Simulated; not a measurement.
Input (PBE0/def2-TZVP):

Input:
```yaml
crystal:
  periodic: [false, false, false]
  atoms:
    - {symbol: C, position_ang: [2.50816554, -0.19319897, 0.04710574]}
    - {symbol: C, position_ang: [1.13015895, -0.77633961, -0.17599021]}
    - {symbol: C, position_ang: [0.06625295, 0.04601979, -0.26577777]}
    - {symbol: C, position_ang: [0.03361950, 1.57137540, -0.19857788]}
    - {symbol: C, position_ang: [-1.31964331, -0.55133792, -0.44511142]}
    - {symbol: C, position_ang: [-2.17956736, -0.52491130, 0.82789127]}
    - {symbol: H, position_ang: [2.93153336, -0.58700177, 0.98177660]}
    - {symbol: H, position_ang: [3.19548690, -0.53497966, -0.73929011]}
    - {symbol: H, position_ang: [2.62192210, 0.91625286, 0.09952466]}
    - {symbol: H, position_ang: [-0.41336947, 2.00747596, -1.10620179]}
    - {symbol: H, position_ang: [1.03140349, 2.00055135, -0.08887362]}
    - {symbol: H, position_ang: [-0.57021395, 1.94828076, 0.64034001]}
    - {symbol: H, position_ang: [-1.87478179, -0.03162790, -1.24630142]}
    - {symbol: H, position_ang: [-1.18096594, -1.58928177, -0.75652625]}
    - {symbol: H, position_ang: [-2.32884773, 0.49585476, 1.19301185]}
    - {symbol: H, position_ang: [-1.67410883, -1.08904923, 1.61624367]}
    - {symbol: H, position_ang: [-3.17197554, -0.96611977, 0.66905782]}
basis:
  gaussian:
    orbitals: def2-TZVP
hamiltonian:
  xc: {name: PBE0}
total_charge: -1
```

Output:

```
WARN dft: RAYON_NUM_THREADS=12 ignored (pool sized by the plan → 12); use --threads N
Functional definition: PBE0
integrals: 0.19 GiB planned
1564 factors; their error is unknown
0.34 GiB of the device are held for the grids
1.48 GiB of device memory are held for the factors and their scratch space
mean field: 1.48 GiB planned
mean field evaluation 1: about -6384.1256 eV, gradient 6.2e1 eV
mean field evaluation 2: about -6357.2753 eV, gradient 1.0e2 eV
mean field evaluation 4: about -6393.6478 eV, gradient 7.5e0 eV
mean field evaluation 8: about -6393.8208 eV, gradient 2.2e-1 eV
mean field evaluation 16: about -6393.8009 eV, gradient 5.7e-4 eV
mean field -6393.80090844 eV, -234.9678495113 hartree, gradient 3.4e-5 eV, S^2 0.000000; 0 other end points of the search recorded, 0 dependent functions left out
reference -6393.80094611 eV, -234.9678508955 hartree; 24, 24 occupied and 228, 228 virtual orbitals, 1564 factors
Total energy: -6393.80094611 eV, -234.9678508955 hartree
```
